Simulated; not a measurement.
Calculated with an electronic-structure code (gas phase, PBE0-D4/def2-TZVP geometries, no zero-point term in ΔE). CBS: MP2 limit from def2 TZ/QZ plus the TZ coupled-cluster correction, frozen cores. Functionals use def2-TZVPP. HSE06 is defined as in plane-wave codes. For Ga outer-core shells are correlated without core-valence functions, which leaves a few kJ/mol of doubt a bond. Scalar relativity is left out up to krypton. Each species was taken in one conformer, which may not be the lowest. Close contacts that the SMILES don't draw, and that count in the energies: Ga···S 2.62 Å in `S[CH2][GaH2]`; S···Ga 2.67 Å in `[CH3][GaH][CH2]S`.

Consider the formal exchange of groups at a C–B bond: `CB(C)CN` + `S[CH2][GaH2]` → `[CH3][GaH][CH2]S` + `CBCN`.

`CB(C)CN`:

Z-matrix (Å, degrees):
```
C
B 1 1.566
H 1 1.095 2 111.1
H 1 1.092 2 114.9 3 125.1
H 1 1.100 2 108.5 3 -115.1
C 2 1.567 1 121.0 3 -135.2
C 2 1.569 1 120.5 3 45.7
H 6 1.096 2 111.3 1 -48.6
H 6 1.098 2 108.3 1 66.3
H 6 1.093 2 115.2 1 -172.9
N 7 1.454 2 116.7 1 -6.5
H 7 1.100 2 106.4 1 -128.4
H 7 1.109 2 105.8 1 122.0
H 11 1.011 7 111.7 2 171.5
H 11 1.011 7 111.0 2 51.9
```

`S[CH2][GaH2]`:

```xyz
8

S     1.140   -0.896   -0.695
C    -0.359    0.159   -0.870
Ga   -0.520    0.055    1.095
H     1.988    0.075   -0.315
H    -1.072   -0.437   -1.436
H    -0.123    1.074   -1.406
H     0.323    1.075    1.932
H    -1.377   -1.106    1.695
```

`[CH3][GaH][CH2]S`:

Z-matrix (Å, degrees):
```
C
Ga 1 1.965
H 1 1.094 2 109.8
H 1 1.091 2 111.3 3 -119.5
H 1 1.091 2 111.3 3 119.0
C 2 1.978 1 119.1 3 105.6
S 2 2.670 1 112.3 3 153.7
H 2 1.572 1 125.0 3 -79.6
H 6 1.090 2 114.8 1 -13.5
H 6 1.087 2 123.9 1 -153.2
H 7 1.344 2 84.0 1 145.2
```

`CBCN`:

Cartesian coordinates in Å:
```
C -0.687 0.746 1.582
B 0.163 -0.145 0.628
C 0.040 -0.041 -0.919
N 1.076 -0.695 -1.697
H -1.447 1.358 1.091
H 0.008 1.426 2.096
H -1.153 0.164 2.384
H 0.914 -0.958 1.105
H -0.987 -0.433 -1.099
H -0.033 1.016 -1.208
H 0.798 -0.840 -2.658
H 1.308 -1.597 -1.303
```

```
           level  ΔE (kJ/mol)
         PBE0-D4         21.7
        HSE06-D4         21.3
    MP2/def2-SVP         24.3
CCSD(T)/def2-SVP         26.1
```

Question: What does CCSD(T)/CBS give? (Best estimate.)

Answer: the program gave: +15.9 kJ/mol. The listed levels differ from it by 5.8, 5.4, 8.4, 10.2 kJ/mol.

Largest T1 diagnostic among the species: 0.013.

At CCSD(T), def2-SVP lies +10.2 kJ/mol from the extrapolated value and def2-TZVPP +0.9 kJ/mol. Leaving LDA and LC-ωPBE aside and taking each functional with its dispersion term where it has one, the values, not all of them listed here, spread over 16.6 kJ/mol, from B2PLYP to B97M-V. LDA lies +10.6 kJ/mol from PBE without D4.

CCSD(T)/CBS has its own doubt, a few kJ/mol and more with outer-core shells, so smaller differences from it don't rank the levels.

Wall times of runs on species here (8 to 15 atoms): LC-wPBE/def2-TZVPP single point (4 runs), 2.7 to 3.4 s each; PBE0-D4/def2-TZVPP single point (4 runs), 3 to 3.7 s each; CCSD(T)/def2-SVP single point (4 runs), 3.2 to 8.5 s each; PBE0-D4/def2-TZVP relaxation (4 runs), 24 to 55 s each; PBE0-D4/def2-TZVP vibrational analysis (4 runs), 93 s to 3.2 min each; CCSD(T)/def2-TZVPP single point (4 runs), 63 s to 13 min each. They ran on 2 to 4 threads of Arm Neoverse V1 or Arm Neoverse V2 (where recorded). Some hosts were shared with other jobs. The program was a development build.
